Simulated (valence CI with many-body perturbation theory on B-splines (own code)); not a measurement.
## Which ion has this spectrum?

A relativistic CI+MBPT calculation for an atom or ion with 82 electrons gives these levels (cm⁻¹):

```
J  Parity       E     g
4    even     0.0  0.78
2    even   21673  0.85
0    even   69783      
5    even   74110  0.94
4    even   87158  0.95
1    even   91224  0.26
6    even   95531  0.97
3    even   98694  0.95
2    even   99564  0.78
7    even   99782  0.99
3    even  102104  1.07
8    even  102737  1.00
2    even  109031  1.31
5    even  118050  1.05
```

The energies are calculated, and their last digits are not significant.

Which is it?
A. Og36+
B. Mc33+
C. Lv34+
D. Nh31+

C. Lv34+, ground level (5f5/2^4) J=4.

Cost: the run behind this took 5.3 min (wall time) on one thread of Intel Xeon 6975P-C (Granite Rapids). The host was shared with other jobs, which can slow a run.
